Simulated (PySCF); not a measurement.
MBe anions for M along the halogens

PBE0 with double-zeta basis sets in PySCF, for the lowest determinant that a PBE0 search found; no spin–orbit coupling. De refers to high-spin ground-configuration atoms (the charge goes to the atom of lower measured ionisation energy or higher electron affinity, which is not always the lowest computed limit). A positive dipole points towards Be; it is taken about the centre of mass and depends on that origin.

```
 M                       basis  charged atom  state (unpaired electrons)  Re (Å)  ωe (cm⁻¹)  De (eV)  μ (D)
 F                   def2-SVPD            F−      singlet (closed shell)   1.465        988     3.43  -5.81
Br                   def2-SVPD           Br−      singlet (closed shell)   2.229        376     1.17  -7.50
 I  aug-cc-pVDZ/aug-cc-pVDZ-PP            I−      singlet (closed shell)   2.485        302     0.88  -7.60
At  aug-cc-pVDZ/aug-cc-pVDZ-PP           At−      singlet (closed shell)   2.600        278      n/a  -7.41
```

Q: The row for M = Cl is missing. Estimate Re, ωe and De as the mean of the rows for F and Br, and compare with the calculation.

A: The means are 1.847 Å, 682 cm⁻¹ and 2.30 eV. PBE0 in def2-SVPD gives BeCl⁻ as a singlet (closed shell) with Re = 2.019 Å, ωe = 498 cm⁻¹, De = 1.51 eV, so the estimate is off by -17.2 pm, +37 % and +0.79 eV.

The rows differ in basis set, which adds steps of its own.

Spin–orbit coupling is left out. For an ion De counts to the pair picked by the measured ionisation energies or electron affinities, which need not be the lowest pair at this level. The highest Kohn–Sham level is positive in some of these anions. Much of that is self-interaction error, but it also means that the finite basis helps to hold the extra electron.
